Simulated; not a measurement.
The multiplicity was assumed; other spin states weren't computed. The geometry has Oh symmetry (within 0.05 Å) and had no frequency check at the DFT level, so a distortion to lower symmetry isn't ruled out.

**(FGeO1.5)8 cube (charge 0, multiplicity 1)**

Level of theory: PBE0-D3(BJ)/def2-SVP // PBE-D3(BJ)/def2-SVP run with an electronic-structure code.

```
Item                                            Result
--------------------------------------  --------------
HOMO                                         -10.71 eV
dipole moment                                   0.00 D
LUMO                                          -3.72 eV
HOMO–LUMO gap                                  7.00 eV
vertical ionisation energy (Delta-SCF)        12.10 eV
vertical electron affinity (Delta-SCF)         2.41 eV
total energy                            -18311.2819 Ha
```

Bond lengths (Å): Ge1–O9 1.758, Ge1–O10 1.758, Ge1–O11 1.758, Ge1–F21 1.720, Ge2–O9 1.758, Ge2–O12 1.758, Ge2–O13 1.758, Ge2–F22 1.720, Ge3–O12 1.758, Ge3–O14 1.758, Ge3–O15 1.758, Ge3–F23 1.720, Ge4–O10 1.758, Ge4–O14 1.758, Ge4–O16 1.758, Ge4–F24 1.720, Ge5–O11 1.758, Ge5–O17 1.758, Ge5–O18 1.758, Ge5–F25 1.720, Ge6–O13 1.758, Ge6–O17 1.758, Ge6–O19 1.758, Ge6–F26 1.720, Ge7–O15 1.758, Ge7–O19 1.758, Ge7–O20 1.758, Ge7–F27 1.720, Ge8–O16 1.758, Ge8–O18 1.758, Ge8–O20 1.758, Ge8–F28 1.720. Angles (°): O9–Ge1–O10 112.4, O9–Ge1–O11 112.4, O9–Ge1–F21 106.3, O10–Ge1–O11 112.4, O10–Ge1–F21 106.3, O11–Ge1–F21 106.3, O9–Ge2–O12 112.4, O9–Ge2–O13 112.4, O9–Ge2–F22 106.3, O12–Ge2–O13 112.4, O12–Ge2–F22 106.3, O13–Ge2–F22 106.3, O12–Ge3–O14 112.4, O12–Ge3–O15 112.4, O12–Ge3–F23 106.3, O14–Ge3–O15 112.4, O14–Ge3–F23 106.3, O15–Ge3–F23 106.3, O10–Ge4–O14 112.4, O10–Ge4–O16 112.4, O10–Ge4–F24 106.3, O14–Ge4–O16 112.4, O14–Ge4–F24 106.3, O16–Ge4–F24 106.3, O11–Ge5–O17 112.4, O11–Ge5–O18 112.4, O11–Ge5–F25 106.3, O17–Ge5–O18 112.4, O17–Ge5–F25 106.3, O18–Ge5–F25 106.3, O13–Ge6–O17 112.4, O13–Ge6–O19 112.4, O13–Ge6–F26 106.3, O17–Ge6–O19 112.4, O17–Ge6–F26 106.3, O19–Ge6–F26 106.3, O15–Ge7–O19 112.4, O15–Ge7–O20 112.4, O15–Ge7–F27 106.3, O19–Ge7–O20 112.4, O19–Ge7–F27 106.3, O20–Ge7–F27 106.3, O16–Ge8–O18 112.4, O16–Ge8–O20 112.4, O16–Ge8–F28 106.3, O18–Ge8–O20 112.4, O18–Ge8–F28 106.3, O20–Ge8–F28 106.3, Ge1–O9–Ge2 142.2, Ge1–O10–Ge4 142.2, Ge1–O11–Ge5 142.2, Ge2–O12–Ge3 142.2, Ge2–O13–Ge6 142.2, Ge3–O14–Ge4 142.2, Ge3–O15–Ge7 142.2, Ge4–O16–Ge8 142.2, Ge5–O17–Ge6 142.2, Ge5–O18–Ge8 142.2, Ge6–O19–Ge7 142.2, Ge7–O20–Ge8 142.2.
